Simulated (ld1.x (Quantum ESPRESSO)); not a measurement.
PBE TM dataset for rhenium (Re), scalar-relativistic all-electron reference.

Input for ld1.x (Quantum ESPRESSO) 7.5:

```
&input
   title='Re', zed=75., rel=1, dft='PBE', iswitch=3,
   config='[Xe] 4f14 5d5 6s1.5 6p0.5',
   nld=3, rlderiv=2.45, eminld=-8.0, emaxld=5.0, deld=0.04
 /
 &inputp
   pseudotype=2, tm=.true., lloc=-1, rcloc=1.70,
   nlcc=.true.,
   file_pseudopw='Re.UPF', file_wfcaegen='ae.wfc', file_wfcncgen='nc.wfc', file_beta='beta', file_chi='chi'
 /
3
5S  1  0   2.00   0.00  1.75  1.75  0.0
5P  2  1   6.00   0.00  2.00  2.00  0.0
5D  3  2   5.00   0.00  2.25  2.25  0.0
 &test
   configts(1)='5s2 5p6 5d5 6s1.5 6p0.5'
 /
```

Command:

```bash
ld1.x < Re.in > Re.out
```

Resulting log (shortened: banner, matrices, multipoles, cross overlaps and the repeated all-electron block are left out):

```
Program LD1 v.7.5
     --------------------------- All-electron run ----------------------------

     Re
     scalar relativistic calculation

     atomic number is 75.00
     dft =PBE   lsd =0 sic =0 latt =0  beta=0.20 tr2=1.0E-14
     Exchange-correlation= PBE
                           (   1   4   3   4   0   0   0)
     mesh =1275 r(mesh) = 100.23444 a.u. xmin = -7.00 dx = 0.01250
     1 Ry =  13.60569312 eV, c = 137.03599908

     n l     nl                  e(Ry)          e(Ha)          e(eV)
     1 0     1S 1( 2.00)     -5267.5421     -2633.7711    -71668.5615
     2 0     2S 1( 2.00)      -913.3323      -456.6662    -12426.5194
     2 1     2P 1( 6.00)      -796.9624      -398.4812    -10843.2264
     3 0     3S 1( 2.00)      -211.5032      -105.7516     -2877.6483
     3 1     3P 1( 6.00)      -177.1958       -88.5979     -2410.8711
     4 0     4S 1( 2.00)       -44.1896       -22.0948      -601.2299
     4 1     4P 1( 6.00)       -32.9389       -16.4695      -448.1571
     3 2     3D 1(10.00)      -138.3356       -69.1678     -1882.1511
     5 0     5S 1( 2.00)        -6.3307        -3.1653       -86.1330
     5 1     5P 1( 6.00)        -3.5204        -1.7602       -47.8969
     4 2     4D 1(10.00)       -18.8310        -9.4155      -256.2089
     4 3     4F 1(14.00)        -3.1741        -1.5870       -43.1855
     5 2     5D 1( 5.00)        -0.4536        -0.2268        -6.1714
     6 0     6S 1( 1.50)        -0.4808        -0.2404        -6.5411
     6 1     6P 1( 0.50)        -0.1288        -0.0644        -1.7523

     final scf error:  8.0E-15 reached in  28 iterations

     Etot =  -33384.291119 Ry,  -16692.145559 Ha, -454216.420092 eV

     Ekin =   36900.272871 Ry,   18450.136436 Ha,  502053.788838 eV
     Encl =  -82643.304527 Ry,  -41321.652264 Ha,-1124419.440068 eV
     Eh   =   13019.422768 Ry,    6509.711384 Ha,  177138.270824 eV
     Exc  =    -660.682231 Ry,    -330.341115 Ha,   -8989.039685 eV

     normalization and overlap integrals

     s(1S/1S) =  1.000000  <r> =   0.0180  <r2> =    0.0004  r(max) =   0.0112
     s(2S/2S) =  1.000000  <r> =   0.0762  <r2> =    0.0069  r(max) =   0.0644
     s(2P/2P) =  1.000000  <r> =   0.0683  <r2> =    0.0057  r(max) =   0.0527
     s(3S/3S) =  1.000000  <r> =   0.1974  <r2> =    0.0446  r(max) =   0.1818
     s(3P/3P) =  1.000000  <r> =   0.1979  <r2> =    0.0454  r(max) =   0.1795
     s(4S/4S) =  1.000000  <r> =   0.4405  <r2> =    0.2190  r(max) =   0.4148
     s(4P/4P) =  1.000000  <r> =   0.4686  <r2> =    0.2497  r(max) =   0.4306
     s(3D/3D) =  1.000000  <r> =   0.1792  <r2> =    0.0376  r(max) =   0.1470
     s(5S/5S) =  1.000000  <r> =   1.0357  <r2> =    1.2048  r(max) =   0.9347
     s(5P/5P) =  1.000000  <r> =   1.2078  <r2> =    1.6537  r(max) =   1.0592
     s(4D/4D) =  1.000000  <r> =   0.5000  <r2> =    0.2895  r(max) =   0.4415
     s(4F/4F) =  1.000000  <r> =   0.5805  <r2> =    0.4193  r(max) =   0.4148
     s(5D/5D) =  1.000000  <r> =   1.9102  <r2> =    4.4240  r(max) =   1.4120
     s(6S/6S) =  1.000000  <r> =   3.0336  <r2> =   10.5179  r(max) =   2.5409
     s(6P/6P) =  1.000000  <r> =   4.6391  <r2> =   25.4104  r(max) =   3.5609

     ------------------------ End of All-electron run ------------------------

     --------------------- Generating NC pseudopotential ---------------------

      Generating local potential from pseudized AE potential:
      Matching radius rcloc =   1.7000

      Local pseudo, rcloc= 1.703 Estimated cut-off energy=     8.67 Ry

      Computing core charge for nlcc:

       r > 0.82 : true rho core
       r < 0.82 : rho core = a sin(br)/r    a=  39.76  b=   3.22

      Integrated core pseudo-charge :  15.85

      Wfc   5S  rcut= 1.746  Using Troullier-Martins method

      Wfc   5P  rcut= 1.979  Using Troullier-Martins method

      Wfc   5D  rcut= 2.242  Using Troullier-Martins method

     ------------------- End of pseudopotential generation -------------------

     Computing logarithmic derivative in   2.46276
     Computing logarithmic derivative in   2.46276
     Computing the partial wave expansion
     R is outside the sphere for l=    0 j= 0.00
     R is outside the sphere for l=    1 j= 0.00
     R is outside the sphere for l=    2 j= 0.00

     ---------------------- Testing the pseudopotential ----------------------

     Re
     scalar relativistic calculation

     atomic number is 75.00   valence charge is 15.00
     dft =PBE   lsd =0 sic =0 latt =0  beta=0.20 tr2=1.0E-14
     mesh =1275 r(mesh) = 100.23444 xmin = -7.00 dx = 0.01250

     n l     nl             e AE (Ry)        e PS (Ry)    De AE-PS (Ry)
     1 0     5S   1( 2.00)       -6.33066       -6.33065       -0.00000
     2 1     5P   1( 6.00)       -3.52036       -3.52036       -0.00000
     3 2     5D   1( 5.00)       -0.45359       -0.45359        0.00000
     2 0     6S   1( 1.50)       -0.48076       -0.48130        0.00054
     3 1     6P   1( 0.50)       -0.12879       -0.12877       -0.00002

     eps = 6.0E-15  iter = 13

     Etot =  -33384.291119 Ry,  -16692.145559 Ha, -454216.420092 eV
     Etotps =  -195.630626 Ry,     -97.815313 Ha,   -2661.690266 eV

     Ekin =      47.039848 Ry,      23.519924 Ha,     640.009741 eV
     Encl =    -319.583146 Ry,    -159.791573 Ha,   -4348.150213 eV
     Ehrt =     126.825651 Ry,      63.412826 Ha,    1725.550894 eV
     Ecxc =     -57.838295 Ry,     -28.919148 Ha,    -786.930093 eV
     (Ecc =     -35.159450 Ry,     -17.579725 Ha,    -478.368692 eV)
     Epseu=       7.925315 Ry,       3.962658 Ha,     107.829406 eV

     ---------------------- End of pseudopotential test ----------------------
```

ld1.x takes every shell without a wave as core, so the model core holds the 6p, 6s electrons as well and exchange and correlation see them twice. This cancels in the reference configuration, but the file is broken for other ones, and its errors say nothing about a proper core correction.

Generation and configuration tests took about 2 s on one core of a shared server CPU.

Transferability test of the new file with ld1.x, input:

```
&input
   title='Re', zed=75., rel=1, dft='PBE', iswitch=2,
   config='[Xe] 4f14 5d5 6s1.5 6p0.5'
 /
 &test
   file_pseudo='Re.UPF', nconf=8,
   configts(1)='5s2 5p6 5d5 6s1.5 6p0.5',
   configts(2)='5s2 5p6 5d5 6s2 6p0',
   configts(3)='5s2 5p6 5d5 6s1 6p0',
   configts(4)='5s2 5p6 5d5 6s0 6p0',
   configts(5)='5s2 5p6 5d5 6s0 6p1',
   configts(6)='5s1 5p6 5d5 6s2 6p0',
   configts(7)='5s2 5p6 5d5.5 6s1.5 6p0',
   configts(8)='5s2 5p6 5d6 6s0 6p0'
 /
```

```bash
ld1.x < Re.test.in > Re.test.out
```

Pseudopotential blocks of its output, shortened (energy terms left out; the distinct warnings before each block abridged to one line each):

```
     ---------------------- Testing the pseudopotential ----------------------

     n l     nl             e AE (Ry)        e PS (Ry)    De AE-PS (Ry)
     1 0     5S   1( 2.00)       -6.33066       -6.33065       -0.00000
     2 1     5P   1( 6.00)       -3.52036       -3.52036       -0.00000
     3 2     5D   1( 5.00)       -0.45359       -0.45359        0.00000
     2 0     6S   1( 1.50)       -0.48076       -0.48130        0.00054
     3 1     6P   1( 0.50)       -0.12879       -0.12877       -0.00002

     eps = 6.3E-15  iter = 13

     Etot =  -33384.291119 Ry,  -16692.145559 Ha, -454216.420091 eV
     Etotps =  -195.630626 Ry,     -97.815313 Ha,   -2661.690265 eV

     ---------------------- End of pseudopotential test ----------------------

          ---------------------- Testing the pseudopotential ----------------------

     n l     nl             e AE (Ry)        e PS (Ry)    De AE-PS (Ry)
     1 0     5S   1( 2.00)       -6.26583       -6.26451       -0.00132
     2 1     5P   1( 6.00)       -3.45518       -3.45513       -0.00006
     3 2     5D   1( 5.00)       -0.39444       -0.39465        0.00021
     2 0     6S   1( 2.00)       -0.43681       -0.43694        0.00013
     3 1     6P   1( 0.00)       -0.09693       -0.09981        0.00289

     eps = 5.5E-15  iter = 19

     Etot =  -33384.463864 Ry,  -16692.231932 Ha, -454218.770407 eV
     Etotps =  -195.803130 Ry,     -97.901565 Ha,   -2664.037293 eV
     dEtot_ae =      -0.172745 Ry
     dEtot_ps =      -0.172503 Ry,   Delta E=      -0.000242 Ry

     ---------------------- End of pseudopotential test ----------------------

          ---------------------- Testing the pseudopotential ----------------------

     n l     nl             e AE (Ry)        e PS (Ry)    De AE-PS (Ry)
     1 0     5S   1( 2.00)       -6.83714       -6.84960        0.01246  !
     2 1     5P   1( 6.00)       -4.02850       -4.03867        0.01017  !
     3 2     5D   1( 5.00)       -0.95120       -0.96078        0.00958  !
     2 0     6S   1( 1.00)       -0.93218       -0.94740        0.01522  !
     3 1     6P   1( 0.00)       -0.51217       -0.52926        0.01709  !

     eps = 5.4E-15  iter = 17

     Etot =  -33383.784153 Ry,  -16691.892077 Ha, -454209.522475 eV
     Etotps =  -195.115924 Ry,     -97.557962 Ha,   -2654.687384 eV
     dEtot_ae =       0.506965 Ry
     dEtot_ps =       0.514702 Ry,   Delta E=      -0.007737 Ry

     ---------------------- End of pseudopotential test ----------------------

          ---------------------- Testing the pseudopotential ----------------------

     n l     nl             e AE (Ry)        e PS (Ry)    De AE-PS (Ry)
     1 0     5S   1( 2.00)       -7.48724       -7.51567        0.02843  !
     2 1     5P   1( 6.00)       -4.67867       -4.70013        0.02146  !
     3 2     5D   1( 5.00)       -1.57405       -1.59425        0.02020  !
     2 0     6S   1( 0.00)       -1.47497       -1.50876        0.03379  !
     3 1     6P   1( 0.00)       -0.98431       -1.02159        0.03728  !

     eps = 9.4E-15  iter = 17

     Etot =  -33382.584513 Ry,  -16691.292256 Ha, -454193.200530 eV
     Etotps =  -193.891463 Ry,     -96.945732 Ha,   -2638.027750 eV
     dEtot_ae =       1.706606 Ry
     dEtot_ps =       1.739163 Ry,   Delta E=      -0.032556 Ry

     ---------------------- End of pseudopotential test ----------------------

          ---------------------- Testing the pseudopotential ----------------------

     n l     nl             e AE (Ry)        e PS (Ry)    De AE-PS (Ry)
     1 0     5S   1( 2.00)       -6.95044       -6.96551        0.01508  !
     2 1     5P   1( 6.00)       -4.14132       -4.15118        0.00986  !
     3 2     5D   1( 5.00)       -1.04989       -1.05806        0.00817  !
     2 0     6S   1( 0.00)       -1.00221       -1.01667        0.01447  !
     3 1     6P   1( 1.00)       -0.56827       -0.58098        0.01271  !

     eps = 6.6E-15  iter = 11

     Etot =  -33383.357375 Ry,  -16691.678688 Ha, -454203.715864 eV
     Etotps =  -194.688833 Ry,     -97.344417 Ha,   -2648.876520 eV
     dEtot_ae =       0.933743 Ry
     dEtot_ps =       0.941793 Ry,   Delta E=      -0.008049 Ry

     ---------------------- End of pseudopotential test ----------------------

          Warning: n=1, l=0 expected 0 nodes, found 1
     ---------------------- Testing the pseudopotential ----------------------

     n l     nl             e AE (Ry)        e PS (Ry)    De AE-PS (Ry)
     1 0     5S   1( 1.00)       -7.26182       -7.31918        0.05736  !
     2 1     5P   1( 6.00)       -4.39952       -4.42796        0.02844  !
     3 2     5D   1( 5.00)       -1.18453       -1.18502        0.00049
     2 0     6S   1( 2.00)       -1.02698       -1.04071        0.01373  !
     3 1     6P   1( 0.00)       -0.56334       -0.57462        0.01129  !

     eps = 5.6E-15  iter = 16

     Etot =  -33377.719616 Ry,  -16688.859808 Ha, -454127.010240 eV
     Etotps =  -189.026159 Ry,     -94.513080 Ha,   -2571.831918 eV
     dEtot_ae =       6.571503 Ry
     dEtot_ps =       6.604467 Ry,   Delta E=      -0.032964 Ry

     ---------------------- End of pseudopotential test ----------------------

          ---------------------- Testing the pseudopotential ----------------------

     n l     nl             e AE (Ry)        e PS (Ry)    De AE-PS (Ry)
     1 0     5S   1( 2.00)       -6.18319       -6.18685        0.00366
     2 1     5P   1( 6.00)       -3.37830       -3.38073        0.00243
     3 2     5D   1( 5.50)       -0.34202       -0.34357        0.00155
     2 0     6S   1( 1.50)       -0.41213       -0.41441        0.00228
     3 1     6P   1( 0.00)       -0.08704       -0.09154        0.00450

     eps = 7.7E-15  iter = 30

     Etot =  -33384.435778 Ry,  -16692.217889 Ha, -454218.388284 eV
     Etotps =  -195.774727 Ry,     -97.887364 Ha,   -2663.650858 eV
     dEtot_ae =      -0.144659 Ry
     dEtot_ps =      -0.144101 Ry,   Delta E=      -0.000558 Ry

     ---------------------- End of pseudopotential test ----------------------

          ---------------------- Testing the pseudopotential ----------------------

     n l     nl             e AE (Ry)        e PS (Ry)    De AE-PS (Ry)
     1 0     5S   1( 2.00)       -6.64611       -6.67161        0.02550  !
     2 1     5P   1( 6.00)       -3.85011       -3.86800        0.01789  !
     3 2     5D   1( 6.00)       -0.82340       -0.83852        0.01512  !
     2 0     6S   1( 0.00)       -0.86352       -0.88589        0.02237  !
     3 1     6P   1( 0.00)       -0.47052       -0.49456        0.02404  !

     eps = 7.1E-15  iter = 15

     Etot =  -33383.773216 Ry,  -16691.886608 Ha, -454209.373661 eV
     Etotps =  -195.098132 Ry,     -97.549066 Ha,   -2654.445318 eV
     dEtot_ae =       0.517903 Ry
     dEtot_ps =       0.532494 Ry,   Delta E=      -0.014591 Ry

     ---------------------- End of pseudopotential test ----------------------
```
